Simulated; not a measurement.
`O=C([SiH3])O[SiH3]` + `N1[SiH2]P1` → `[SiH3]N1[SiH2]P1` + `O=CO[SiH3]`  (ligand exchange at the Si–C bond)

Computed with an electronic-structure code on PBE0-D4/def2-TZVP structures; ΔE is electronic, products minus reactants. CCSD(T)/CBS is the MP2 limit (def2-TZVPP, def2-QZVPP) plus CCSD(T) − MP2 in def2-TZVPP, frozen cores. DFT in def2-TZVPP. B3LYP here is the variant with VWN-RPA as its local correlation; programs differ in this. Each species was taken in one conformer, which may not be the lowest.

`O=C([SiH3])O[SiH3]`:

```xyz
11

O    -0.657    0.961    1.018
C    -0.276    0.456   -0.007
Si   -0.622    1.239   -1.728
O     0.418   -0.691   -0.013
Si    0.741   -1.407    1.495
H    -2.094    1.341   -1.861
H    -0.012    2.589   -1.712
H    -0.050    0.413   -2.817
H    -0.520   -1.773    2.175
H     1.502   -2.620    1.122
H     1.570   -0.508    2.328
```

`N1[SiH2]P1`:

```xyz
7

N     0.842    0.417    0.514
Si   -0.266   -0.815    0.090
P    -0.694    1.303    0.453
H     1.703    0.753    0.115
H    -0.286   -1.327   -1.301
H    -0.484   -1.883    1.091
H    -0.816    1.553   -0.961
```

`[SiH3]N1[SiH2]P1`:

Z-matrix (Å, degrees):
```
Si
N 1 1.715
H 1 1.486 2 109.6
H 1 1.486 2 108.3 3 120.3
H 1 1.490 2 112.0 3 -119.8
Si 2 1.709 1 149.0 3 -156.2
P 2 1.782 1 131.7 3 47.8
H 6 1.479 2 117.3 1 88.1
H 6 1.481 2 117.9 1 -51.7
H 7 1.437 2 99.7 1 79.9
```

`O=CO[SiH3]`:

Cartesian coordinates in Å:
```
O 0.851 1.572 0.516
C -0.318 1.322 0.587
O -0.863 0.172 0.198
Si 0.172 -1.014 -0.440
H -1.077 2.012 0.981
H -0.755 -2.122 -0.755
H 0.829 -0.512 -1.666
H 1.161 -1.429 0.579
```

Task: Is it downhill or uphill in electronic energy at CCSD(T)/CBS, and by how much? (An estimate is asked.)

Result: the program gave: Downhill: ΔE = -88.4 kJ/mol.

Task: What do these levels give: B3LYP-D4, ωB97X-V, PBE, r2SCAN, PBE0, HF/def2-TZVPP, SCS-MP2/def2-TZVPP, CCSD(T)/def2-TZVPP, MP2/def2-QZVPP, SCS-MP2/def2-QZVPP, HF/CBS(def2), CCSD/CBS(def2)? (Estimate.)

Result: Computed: B3LYP-D4 -87.8, ωB97X-V -86.2, PBE -72.1, r2SCAN -82.8, PBE0 -81.4, HF/def2-TZVPP -105.5, SCS-MP2/def2-TZVPP -96.9, CCSD(T)/def2-TZVPP -89.9, MP2/def2-QZVPP -96.2, SCS-MP2/def2-QZVPP -96.5, HF/CBS(def2) -106.8, CCSD/CBS(def2) -91.3 kJ/mol.

Largest T1 diagnostic among the species: 0.016.

In def2-TZVPP, CCSD(T) changes the Hartree–Fock value by +15.7 kJ/mol (the triples alone add +2.9 kJ/mol) and MP2 changes it by +8.9 kJ/mol. From PBE to PBE0 (25 % exact exchange), in def2-TZVPP and without D4, ΔE moves by −9.2 kJ/mol.

Wall-clock times of runs on species here (7 to 11 atoms): PBE0-D4/def2-TZVPP single point (4 runs), 2.1 to 4.5 s each on 2 to 4 threads; B3LYP-D4/def2-TZVPP single point (4 runs), 2.8 to 7 s each on 2 to 4 threads; wB97X-V/def2-TZVPP single point (4 runs), 6.5 to 11 s each on 2 to 4 threads; PBE0-D4/def2-TZVP relaxation (4 runs), 16 to 31 s each on 2 to 4 threads; PBE0-D4/def2-TZVP vibrational analysis (3 runs), 56 s to 3.1 min each on 2 threads; CCSD(T)/def2-TZVPP single point (4 runs), 20 s to 3.6 min each on 2 to 4 threads. They ran on various Arm Neoverse and Intel Xeon processors. The hosts were shared with other jobs. The program was a development build.
